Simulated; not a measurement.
Species: Os4+. Configuration: [Xe] 4f14 5d4. All-electron calculation, scalar-relativistic Kohn-Sham, LDA (Slater exchange, Perdew-Wang correlation), spin-polarised, spherical densities, point nucleus; open shells are filled with parallel spins first (spin-orbit coupling, left out, can overturn this in heavy ions). Program: a radial shooting solver on a logarithmic mesh with Libxc functionals.

Normalised radial functions P(r) = r R(r), r in bohr:

| r | 5d up | 5d down |
|---|---|---|
| 0.001376 | 0.0000 | 0.0000 |
| 0.00185 | 0.0000 | 0.0000 |
| 0.002487 | 0.0001 | 0.0001 |
| 0.003344 | 0.0002 | 0.0002 |
| 0.004496 | 0.0004 | 0.0004 |
| 0.005996 | 0.0008 | 0.0008 |
| 0.008062 | 0.0018 | 0.0018 |
| 0.01084 | 0.0040 | 0.0040 |
| 0.01457 | 0.0085 | 0.0085 |
| 0.01959 | 0.0177 | 0.0177 |
| 0.02634 | 0.0353 | 0.0355 |
| 0.03541 | 0.0670 | 0.0673 |
| 0.04723 | 0.1164 | 0.1170 |
| 0.06351 | 0.1860 | 0.1869 |
| 0.08538 | 0.2573 | 0.2586 |
| 0.1148 | 0.2849 | 0.2862 |
| 0.1543 | 0.2034 | 0.2042 |
| 0.2075 | -0.0184 | -0.0188 |
| 0.279 | -0.2972 | -0.2989 |
| 0.3721 | -0.4287 | -0.4302 |
| 0.5003 | -0.2536 | -0.2528 |
| 0.6726 | 0.1897 | 0.1942 |
| 0.9043 | 0.6570 | 0.6613 |
| 1.216 | 0.8942 | 0.8916 |
| 1.635 | 0.8136 | 0.8066 |
| 2.198 | 0.5224 | 0.5230 |
| 2.931 | 0.2306 | 0.2398 |
| 3.941 | 0.0598 | 0.0668 |
| 5.298 | 0.0079 | 0.0098 |
| 7.123 | 0.0004 | 0.0006 |

5d up: eigenvalue -49.688 eV, 2 radial nodes at r = 0.203, 0.600 bohr, <r> = 1.53 bohr, 90 % of the charge inside 2.29 bohr. 5d down (empty): eigenvalue -46.689 eV, 2 radial nodes at r = 0.203, 0.599 bohr, <r> = 1.54 bohr, 90 % of the charge inside 2.31 bohr.

The calculation behind this took 0.4 s of wall time on one thread (processor not recorded).
